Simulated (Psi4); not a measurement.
C$_{4}$H$_{9}$Cl$_{3}$Sn, triplet, at the geometry of the source list (a higher spin typed on purpose: for a closed-shell molecule this is an excited state) (all electrons, no relativity).

Input for Psi4:
```
memory 2 GB

molecule {
0 3
  C    -2.55570000    0.21460000    0.05930000
  C    -1.07930000    0.34140000   -0.29060000
  C    -0.31020000   -0.93140000    0.04990000
  C     1.08890000   -0.96070000   -0.48800000
  Sn    2.46520000    0.66390000    0.34860000
  Cl    2.88530000    2.37870000   -1.19710000
  Cl    1.72010000    1.73630000    2.30180000
  Cl    4.57080000   -0.20270000    0.90680000
  H    -3.03530000   -0.54530000   -0.55730000
  H    -3.06480000    1.16040000   -0.09950000
  H    -2.67630000   -0.06830000    1.10360000
  H    -0.64780000    1.17620000    0.26630000
  H    -0.97110000    0.56080000   -1.35220000
  H    -0.30980000   -1.08030000    1.13240000
  H    -0.83350000   -1.78830000   -0.39220000
  H     1.62230000   -1.87260000   -0.23250000
  H     1.13130000   -0.78260000   -1.55940000
}

set basis sto-3g
set reference uks
set scf_type pk

energy('m06-2x')
print_variables()
```

**Question.** Give the <S^2> at the level M06-2X/STO-3G (Psi4).

**Answer.** 2.005

**Question.** Estimate the total energy that M06-2X/STO-3G returns for this input.

**Answer.** -7487.0771 Eh

**Question.** What number of basis functions does M06-2X/STO-3G give?

**Answer.** 83

**Question.** Give the dipole moment at the level M06-2X/STO-3G.

**Answer.** 5.97 D

**Question.** What nuclear repulsion energy does M06-2X/STO-3G give?

**Answer.** 1266.7226 Eh

These values belong to the state on which the SCF converged, which isn't shown to be the lowest.
